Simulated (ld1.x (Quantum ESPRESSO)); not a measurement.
Cutoff test, einsteinium, TM

| Property | Result |
| --- | --- |
| Element | Es (Z = 99) |
| Generator | ld1.x (Quantum ESPRESSO) 7.5 |
| Type | norm-conserving Troullier–Martins (Kleinman–Bylander form) |
| Functional | PBE |
| Relativity | scalar-relativistic |
| Frozen core | [Xe] 4f14 5d10 |
| Valence charge | 21 |
| Reference configuration | 5f11 6s2 6p6 6d0 7s0 7p0 (charge +2) |
| Partial waves | 6s (bound): rc 1.75 bohr; 6p (bound): rc 1.80 bohr; 5f (bound): rc 0.90 bohr; 6d (bound, empty): rc 2.40 bohr |
| Local potential | the d channel |
| Core correction | a·sin(br)/r model core inside 0.60 bohr |

The pseudo-atom Hamiltonian at the reference potential is diagonalised in spherical Bessel functions j_l(qr) that vanish at 20 bohr, with q² up to the cutoff. All-electron valence levels (Ry): 6s -5.3487, 7s -1.1446, 6p -2.8703, 7p -0.7333, 5f -1.3983, 6d -0.9608.

**Question.** How do the lowest levels (Ry) of each channel move with the cutoff, and are there ghosts?

**Answer.**

```tsv
cutoff (Ry)	s #1	s #2	s #3	p #1	p #2	p #3	f #1	f #2	d #1	d #2	Σ f·Δε (mRy)
8	-5.0544	-1.2098	-0.4788	-2.7729	-0.7213	-0.3280	-0.3010	-0.1736	-0.9386	-0.3634	13240.0
18	-5.2833	-1.2188	-0.4845	-2.8211	-0.7338	-0.3322	-0.3041	-0.1761	-0.9606	-0.3691	12459.6
35	-5.3304	-1.2206	-0.4847	-2.8674	-0.7380	-0.3332	-0.3075	-0.1789	-0.9608	-0.3691	12050.9
55	-5.3475	-1.2208	-0.4847	-2.8694	-0.7382	-0.3333	-0.3257	-0.1940	-0.9608	-0.3691	11803.9
90	-5.3486	-1.2209	-0.4847	-2.8703	-0.7383	-0.3333	-0.8866	-0.2793	-0.9608	-0.3691	5625.8
140	-5.3488	-1.2209	-0.4847	-2.8704	-0.7383	-0.3333	-1.3285	-0.2860	-0.9608	-0.3691	764.8
230	-5.3488	-1.2209	-0.4847	-2.8704	-0.7383	-0.3333	-1.3973	-0.2866	-0.9608	-0.3691	7.0
400	-5.3488	-1.2209	-0.4847	-2.8704	-0.7383	-0.3333	-1.3980	-0.2866	-0.9608	-0.3691	0.0
```

Result: no extra level below or beside the all-electron valence levels (s, p, f, d tested); 10 mRy is reached at 230 Ry and 1 mRy at 300 Ry.

Its largest configuration-test error is +2302 meV.

Timing: the run behind this took 4.8 s on one thread (processor not recorded).
